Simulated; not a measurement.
PBE against B3LYP (VWN5) for [isotetrasilane]+, multiplicity 2. Each level is taken at its own relaxed geometries (where no basis is named, def2-TZVP; DFT functionals carry a dispersion term only where D3 is named).

The structure compared is the lowest at B3LYP (VWN5) among those that both levels reach and that pass the checks made (modes over 15 cm⁻¹, clear bonding, no singlet with degenerate open orbitals and, where defined, T1 under 0.022 for singlets or 0.03 for open shells and <S²> within 0.1 of the pure value). Its geometry at B3LYP (VWN5):

```xyz
14

Si    -0.0057     2.3653    -0.8157
Si     0.0699     0.4840     0.6199
Si     1.6273    -1.3303    -0.0366
Si    -1.6675    -1.2742     0.4405
H      1.2975     3.0430    -0.6581
H     -0.2192     1.8595    -2.1855
H     -1.1323     3.1878    -0.3292
H      0.2234     0.7728     2.0650
H      2.8469    -0.6821     0.5024
H      1.5500    -1.3821    -1.5060
H      1.2722    -2.5896     0.6378
H     -1.5175    -1.9686    -0.8491
H     -1.5179    -2.1347     1.6245
H     -2.8276    -0.3509     0.4903
```
Charge +1, spin multiplicity 2.

| quantity | PBE | B3LYP (VWN5) | PBE − B3LYP (VWN5) |
|---|---|---|---|
| mean Si–H bond (Å) | 1.491 | 1.477 | +0.015 |
| shortest Si–Si bond (Å) | 2.359 | 2.368 | -0.009 |
| longest Si–Si bond (Å) | 2.455 | 2.480 | -0.025 |
| highest mode (cm⁻¹) | 2238 | 2305 | -67 |
| harmonic zero-point energy (kcal/mol) | 49.78 | 51.55 | -1.77 |

The ab initio and DFT runs are unrestricted. Only some starts were tried; other isomers or loose complexes may lie lower. Modes are matched by rank, not by symmetry. 

B3LYP (VWN5) is itself an approximate functional, so these are differences between two approximations. Differences are taken before rounding.
Like structures have the same bonds, angles within 12° and torsions within 30°; open shells and d-metal species must also agree within 0.045 Å and 12 % in the top mode, and such a diatomic may not be both longer by over 0.015 Å and stiffer by over 3 % at one level, to screen out the grossest mismatches of electronic state.
Bonds are judged by distance (1.2 times the sum of covalent radii, 1.32 for bridging hydrogen, 1.5 where pieces are held stiffly; atoms across a flat four-ring of two O, N, S or halogen bridges, and doubly bridged s-block atoms, are not joined).
